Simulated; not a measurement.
**Competing steps**

Reactants: CH₄BClFN ([CH3][NH][B]([F])[Cl]) (brackets give SMILES or just the links). Saddle points were found for several chosen steps; others may exist. Gas-phase electronic energies, without zero-point energy, by CCSD(T) at an estimated basis limit (MP2 extrapolated from triple and quadruple zeta, plus CCSD(T) − MP2 in triple zeta); the program, def2-TZVPP and QZVPP, frozen cores, on PBE0-D4/def2-TZVP structures. Extrapolation: Hartree–Fock as exp(−7.88 √X), correlation as X^−2.97. No counterpoise correction.

**Question.** Rank the steps by the energy of their saddle points, lowest first, and give each saddle's height above the lowest. (Judge from chemistry; the value comes from the calculation.)
A. 1,2-elimination, to CH₃BClN ([CH3][N][B][Cl]) + HF (breaks or loosens B–F, H–N; forms F–H)
B. 1,2-elimination, to CH₃BFN ([CH3][N][B][F]) + HCl (breaks or loosens B–Cl, H–N; forms Cl–H)

**Answer.** The calculation gives: B (0.000 eV), A (0.227 eV). Heights count from the lowest.

The lowest of these saddles lies at 3.253 eV relative to the reactant.

**Question.** Does the lowest of these saddles lead to the lowest end structure (the products still in contact)? (A judgement: the text doesn't fix the answer.)

**Answer.** By the calculation: Yes. Relative to the reactant, the ends lie at 2.657 (CH₃BFN ([CH3][N][B][F]) + HCl); 2.748 (CH₃BClN ([CH3][N][B][Cl]) + HF) eV.

No T1 diagnostic of these runs exceeds 0.013.

For scale, one of the runs: CCSD(T)/def2-TZVPP, 222 basis functions (an equivalent command: `dft run in.yaml --threads 4`). Time: 110 s of wall clock on 4 CPU threads; the host was shared. Peak host memory: 3.6 GiB.
